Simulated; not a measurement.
Reactions of Cl2H2OSTi, SMILES `[OH][Ti]([SH])([Cl])[Cl]`.

Gas-phase electronic energies from the program, PBE0-D4/def2-TZVP geometries. CCSD(T)/CBS adds triple-zeta CCSD(T) − MP2 to the extrapolated MP2 energy (def2 sets, frozen cores). This one scheme is used for every species. Functionals use def2-TZVPP. Elements past krypton have def2 core potentials. For Ge, In, Mg, Ti outer-core shells are correlated without core-valence functions, which leaves a few kJ/mol of doubt a bond. Scalar relativity is left out up to krypton. Each species was taken in one conformer, which may not be the lowest.

| reaction | CCSD(T)/CBS(def2) (eV) |
| --- | --- |
| `[OH][Ti]([SH])([Cl])[Cl]` + `[OH][In]([Cl])[O][SiH3]` → `[OH][Ti]([OH])([Cl])[Cl]` + `[SiH3][O][In]([SH])[Cl]` | -1.00 |
| `[OH][Ti]([SH])([Cl])[Cl]` + `[NH2][Mg][Cl]` → `[SH][Ti]([Cl])([Cl])[Cl]` + `[NH2][Mg][OH]` | 0.67 |
| `[OH][Ti]([SH])([Cl])[Cl]` + `C[N](C)[In]([F])[SH]` → `[SH][Ti]([SH])([Cl])[Cl]` + `C[N](C)[In]([OH])[F]` | 1.03 |
| `[OH][Ti]([SH])([Cl])[Cl]` + H₂O → `[OH][Ti]([OH])([Cl])[Cl]` + H₂S | -0.25 |
| `[OH][Ti]([SH])([Cl])[Cl]` + H–F → `[OH][Ti]([F])([Cl])[Cl]` + H₂S | ? |
| `[OH][Ti]([SH])([Cl])[Cl]` + `FC[CH](F)[GeH3]` → `[OH][Ti]([F])([SH])[Cl]` + `FC[CH](Cl)[GeH3]` | -0.44 |
| `[OH][Ti]([SH])([Cl])[Cl]` + CH₃SH → `C[S][Ti]([OH])([Cl])[Cl]` + H₂S | -0.09 |
| `[OH][Ti]([SH])([Cl])[Cl]` + HCl → `[SH][Ti]([Cl])([Cl])[Cl]` + H₂O | -0.21 |
| `[OH][Ti]([SH])([Cl])[Cl]` + `COC(C)Cl` → `[OH][Ti]([Cl])([Cl])[Cl]` + `COC(C)S` | ? |
| `[OH][Ti]([SH])([Cl])[Cl]` + H₂S → `[SH][Ti]([SH])([Cl])[Cl]` + H₂O | ? |

(1) Fill in the missing values. (Best estimate.)

Largest T1 diagnostic: 0.027, for `[SH][Ti]([SH])([Cl])[Cl]`, so its coupled-cluster energy is less sure.

Results:

(1) The program gave: `[OH][Ti]([SH])([Cl])[Cl]` + H–F → `[OH][Ti]([F])([Cl])[Cl]` + H₂S: -0.59 eV; `[OH][Ti]([SH])([Cl])[Cl]` + `COC(C)Cl` → `[OH][Ti]([Cl])([Cl])[Cl]` + `COC(C)S`: -0.50 eV; `[OH][Ti]([SH])([Cl])[Cl]` + H₂S → `[SH][Ti]([SH])([Cl])[Cl]` + H₂O: +0.31 eV.

Wall-clock times of runs on species here (2 to 13 atoms): PBE0-D4/def2-TZVPP single point (23 runs), 0.15 to 8.6 s each on 2 to 4 threads, plus one NVIDIA H100 GPU for 3 of the runs; PBE0-D4/def2-TZVP vibrational analysis (16 runs), 0.8 s to 4.5 min each on 2 to 4 threads. They ran on various AMD EPYC, Arm Neoverse and Intel Xeon processors (where recorded). Some hosts and some GPUs were shared with other jobs. The program was a development build.
